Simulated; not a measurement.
```xyz
13

N     0.686   -1.786    1.302
C    -0.011   -0.823    0.718
B     0.488    0.144   -0.304
C    -0.700    0.666   -1.321
C    -0.316    1.583   -0.263
H     1.655   -1.911    1.059
H     0.294   -2.408    1.987
H    -1.046   -0.783    1.060
H     1.631    0.094   -0.677
H    -1.674    0.192   -1.280
H    -0.331    0.837   -2.325
H     0.333    2.418   -0.502
H    -1.010    1.776    0.546
```

The species carries charge 0 and has multiplicity 1. The bonds changed during the relaxation, so this is another structure than the one it started from.

Task: List the PBE/def2-TZVPP orbital energies in eV. (Estimate.)

Result: The calculation gave: Occupied: -381.83, -269.90, -268.24, -268.23, -174.81, -23.66, -18.99, -16.43, -14.13, -13.81, -12.27, -11.11, -10.23, -9.59, -8.98, -8.02, -7.16, -6.41, -4.85. Lowest empty: -1.65, -0.15, 0.63, 1.37, 1.70, 1.81, 2.43, 2.91.
